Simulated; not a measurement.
Start from `FC1(Br)C[SiH2]1` and change one atom or group to get `FC1([SeH])C[SiH2]1`.

PBE0-D4/def2-TZVP geometries, multiplicity 1. Each molecule was computed in one conformer, which needn't be the lowest.

Scalar relativity is left out up to krypton.

```
                                        property  `FC1(Br)C[SiH2]1`
           HOMO energy (ωB97M-V/def2-TZVPP) / eV              -9.36
             HOMO–LUMO gap (PBE/def2-TZVPP) / eV               4.35
           HOMO–LUMO gap (B3LYP/def2-TZVPP) / eV               6.00
size of the dipole moment (B3LYP/def2-TZVPP) / D               2.53
         HOMO–LUMO gap (ωB97M-V/def2-TZVPP) / eV              10.41
           LUMO energy (ωB97M-V/def2-TZVPP) / eV               1.05
```

Q: What does the change do to each property? (Best estimate.)

A: The calculation gave: 
| property | `FC1([SeH])C[SiH2]1` | shift |
| --- | --- | --- |
| HOMO energy (ωB97M-V/def2-TZVPP) / eV | -8.94 | 0.42 |
| HOMO–LUMO gap (PBE/def2-TZVPP) / eV | 4.29 | -0.06 |
| HOMO–LUMO gap (B3LYP/def2-TZVPP) / eV | 5.81 | -0.19 |
| size of the dipole moment (B3LYP/def2-TZVPP) / D | 1.97 | -0.56 |
| HOMO–LUMO gap (ωB97M-V/def2-TZVPP) / eV | 10.14 | -0.27 |
| LUMO energy (ωB97M-V/def2-TZVPP) / eV | 1.20 | 0.15 |

With PBE0 the HOMO rises by 0.41 eV and the LUMO rises by 0.21 eV, so the gap narrows by about 0.20 eV. PBE moves the HOMO by 0.33 eV and ωB97M-V by 0.42 eV. Dipoles are sizes alone; their direction can turn.

B3LYP here is the variant with VWN-RPA as its local correlation; programs differ in this.

Spin–orbit coupling is left out; it splits and shifts lone-pair levels of the heavy atoms by tenths of an eV.

Positive LUMOs are unbound, so they and the gaps depend on the basis.

Wall-clock times of runs on species here (9 to 10 atoms): PBE0-D4/def2-TZVPP single point (2 runs), 3 to 4.2 s each; B97M-V/def2-TZVPP single point, 12 s; wB97M-V/def2-TZVPP single point (2 runs), 11 to 15 s each; PBE0-D4/def2-TZVP relaxation (2 runs), 30 to 37 s each; PBE0-D4/def2-TZVP vibrational analysis, 3.4 min. They ran on 4 threads of Arm Neoverse V1 or Arm Neoverse V2 (where recorded). Some hosts were shared, so the times are rough. The program was a development build.
